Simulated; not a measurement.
Reaction (formal exchange of groups at a B–O bond): `FBO[SiH3]` + `C[SiH](O)S` → `C[Si](O)(S)BF` + `O[SiH3]`

Gas-phase electronic energies from the program, PBE0-D4/def2-TZVP geometries. CCSD(T)/CBS adds triple-zeta CCSD(T) − MP2 to the extrapolated MP2 energy (def2 sets, frozen cores). Functionals use def2-TZVPP. B3LYP here is the variant with VWN-RPA as its local correlation; programs differ in this. One conformer a species, not always the lowest.

```csv
level,ΔE (kJ/mol)
B3LYP-D4,185.3
B3LYP,189.5
```

Q: What does CCSD(T)/CBS give? (Estimate.)

A: Computed: +185.4 kJ/mol. The listed levels differ from it by -0.1, 4.1 kJ/mol.

Largest T1 diagnostic among the species: 0.013.

In def2-TZVPP, CCSD(T) changes the Hartree–Fock value by −20.7 kJ/mol (the triples alone add −2.7 kJ/mol) and MP2 changes it by −16.2 kJ/mol. The D4 term adds −4.1 kJ/mol with B3LYP and −2.5 kJ/mol with PBE0; it sums over pairs of atoms, weighted by their polarisabilities, and B3LYP, whose exchange is more repulsive, gets the larger term.

CCSD(T)/CBS has its own doubt, a few kJ/mol and more with outer-core shells, so smaller differences from it don't rank the levels.

Wall-clock times of runs on species here: PBE0-D4/def2-TZVP vibrational analysis (3 runs), 22 s to 2.5 min each. They ran on 2 threads of AMD EPYC 7R13 or Arm Neoverse V2 (where recorded). Some shared hosts; development build.
